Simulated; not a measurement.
Vertical ionisation energy (eV) of eight compounds of closed-shell metals: PBE beside CAM-B3LYP, computed with an electronic-structure code for isolated molecules in the bases named; differences from unrounded values. The eight are the first of their class met in an unordered collection, after screening for sound electronic states; none was chosen by its value. Functionals give these values as differences of separate SCF runs (ΔSCF), EOM-CCSD as a root; each molecule has one DFT geometry for both levels.

```csv
molecule,basis,CAM-B3LYP,PBE,difference
"AlCl, SMILES [Al][Cl] (connectivity only; charge and spin as stated), neutral, multiplicity 1",def2-TZVPD,9.39,9.20,-0.19
"BeCl2, SMILES [Cl][Be][Cl]",def2-TZVPD,12.15,11.50,-0.65
"CH5AlS2, SMILES [CH3][Al]([SH])[SH]",def2-SVPD,9.75,9.21,-0.54
"Ga(F)2(OH)(SH2) (F₂GaH₃OS), SMILES S.[F][Ga]([OH])[F] (of its parts, which are bonded in the computed structure), neutral, multiplicity 1",def2-SVPD,11.52,10.73,-0.79
"Ga(H)(Br)(OMe) (CH4BrGaO), SMILES [O](C)[GaH][Br]",def2-SVPD,10.46,9.80,-0.65
"Al(F)(Me)(OSiH3) (CH₆AlFOSi), SMILES [CH3][Al]([O][SiH3])[F]",def2-SVPD,11.02,10.10,-0.92
"Al(F)2(Cl)(NH3) (AlClF2H3N), SMILES N.[F][Al]([F])[Cl] (of its parts, which are bonded in the computed structure), neutral, multiplicity 1",def2-SVPD,11.76,11.10,-0.65
"Al(Cl)(Br)(NH2) (AlBrClH2N), SMILES [NH2][Al]([Cl])[Br]",def2-SVPD,10.46,9.87,-0.60
```

PBE lies below CAM-B3LYP in 8 and above it in 0 of the eight; the mean signed difference is -0.62 and the largest -0.92 eV.
